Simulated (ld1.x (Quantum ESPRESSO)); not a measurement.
# Ni: ultrasoft pseudisation with PBE, scalar-relativistic reference atom.

ld1.x (Quantum ESPRESSO) 7.5 input, shortened:

```
&input
   title='Ni', zed=28., rel=1, dft='PBE', iswitch=3,
   config='[Ar] 3d8 4s1.5 4p0'
 /
 &inputp
   pseudotype=3, tm=.true., lloc=-2, rcloc=0.65,
   nlcc=.false.,
   which_augfun='PSQ', rmatch_augfun=0.70
 /
6
4S  1  0   1.50   0.00  1.70  2.25  0.0
4S  1  0   0.00   0.50  1.70  2.25  0.0
3P  2  1   6.00   0.00  1.05  1.20  0.0
4P  3  1   0.00   0.00  1.05  1.20  0.0
3D  3  2   8.00   0.00  0.70  0.85  0.0
3D  3  2   0.00   2.20  0.70  0.85  0.0
 &test
   configts(1)='3p6 3d8 4s1.5 4p0'
 /
```

All-electron outer shells of the reference configuration (PBE, scalar-relativistic, ld1.x):

| shell | level (eV) | outermost node (bohr) | outermost maximum (bohr) |
| --- | --- | --- | --- |
| 3s | -115.41 | 0.30 | 0.64 |
| 3p | -75.74 | 0.27 | 0.65 |
| 3d | -13.20 | – | 0.63 |
| 4s | -9.28 | 0.92 | 2.18 |
| 4p | -4.22 | 1.00 | 2.87 |

Question: Does the generator finish with these settings?

Answer: Yes, a potential is produced and its reference levels are reproduced.

Question: Is the overlap operator S = 1 + Σ q|β⟩⟨β| positive definite (Bessel basis up to 400 Ry)?

Answer: No: its lowest eigenvalue is -0.197, in the p channel, so the generalised eigenproblem breaks down once the basis is large enough.

Question: Tests: 3p6 3d8 4s2 4p0; 3p6 3d8 4s1 4p0; 3p6 3d8 4s0 4p0; 3p6 3d9 4s0 4p0; 3p6 3d8 4s1 4p1; 3p6 3d8 4s0 4p2; 3p6 3d9 4s1 4p0. Which has the largest error in its energy relative to the reference configuration, and how large is it?

Answer: 3p6 3d9 4s0 4p0, with -86 meV (all-electron minus pseudo) on +2.60 eV.

The ghost test of this file was not conclusive. Its overlap operator is not positive definite in a basis up to 400 Ry (lowest eigenvalue s -0.04, p -0.20), so the file is unfit for use: the generalised eigenproblem breaks down once the basis is large enough, and its test numbers describe a broken file.

Cost: the run behind this took 4.3 s of wall time on one thread (processor not recorded).
